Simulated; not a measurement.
Reactions of C$_{3}$H$_{9}$Sb (`C[CH](C)[SbH2]`).

Gas-phase electronic energies from the program, PBE0-D4/def2-TZVP geometries. CCSD(T)/CBS is the MP2 limit (def2-TZVPP, def2-QZVPP) plus CCSD(T) − MP2 in def2-TZVPP, frozen cores. This one scheme is used for every species. DFT in def2-TZVPP. No spin–orbit coupling; open shells (•) take unrestricted orbitals. Elements past krypton have def2 core potentials. For Ge, Sb outer-core shells are correlated without core-valence functions, which leaves a few kJ/mol of doubt a bond. Scalar relativity is left out up to krypton. One conformer a species, not always the lowest.

```
                                                                         reaction  r2SCAN-D4 (eV)  CCSD/CBS(def2) (eV)  PBE0-D4 (eV)
                 `C[CH](C)[SbH2]` + `OC1(F)C=C1` → `COC1(F)C=C1` + `C[CH2][SbH2]`            0.41                 0.45          0.44
                            `C[CH](C)[SbH2]` → `[CH2]` (triplet) + `C[CH2][SbH2]`            4.26                 4.39          4.47
                                         `C[CH](C)[SbH2]` → `C[CH]C`• + `[SbH2]`•            2.09                 2.38          2.26
                               `C[CH](C)[SbH2]` + `C#CO` → `C#C[O][SbH2]` + `CCC`           -0.55                -0.47         -0.46
                                  `C[CH](C)[SbH2]` + H₂S → `C[CH](S)[SbH2]` + CH₄           -0.02                 0.03          0.00
`C[CH](C)[SbH2]` + `[NH2][GeH]([F])[Cl]` → `C[NH][GeH]([F])[Cl]` + `C[CH2][SbH2]`            0.40                 0.42          0.39
                         `C[CH](C)[SbH2]` + `C[Si]N` → `CC[Si]N` + `C[CH2][SbH2]`            0.10                 0.11          0.08
                             `C[CH](C)[SbH2]` + `C=C=N` → `C=C=[N][SbH2]` + `CCC`           -0.39                -0.34         -0.35
```

Question: Give the CCSD(T)/CBS values in the same order. (Estimate.)

Answer: Computed: 0.47, 4.52, 2.54, -0.44, 0.01, 0.44, 0.12, -0.32 eV.

Largest T1 diagnostic: 0.015, for `C=C=[N][SbH2]`.

Wall-clock times of runs on species here (3 to 13 atoms): PBE0-D4/def2-TZVPP single point (19 runs), 0.25 to 7 s each on 2 to 4 threads; CCSD(T)/def2-QZVPP single point (6 runs), 4.8 to 54 s each on 2 to 4 threads; PBE0-D4/def2-TZVP relaxation (19 runs), 0.6 s to 1.7 min each on 2 to 4 threads, plus one NVIDIA H100 GPU for one of the runs; PBE0-D4/def2-TZVP vibrational analysis (17 runs), 1.7 s to 4.4 min each on 2 to 4 threads, plus one NVIDIA H100 GPU for one of the runs. They ran on various AMD EPYC, Arm Neoverse and Intel Xeon processors (where recorded). Some hosts and some GPUs were shared with other jobs. The program was a development build.
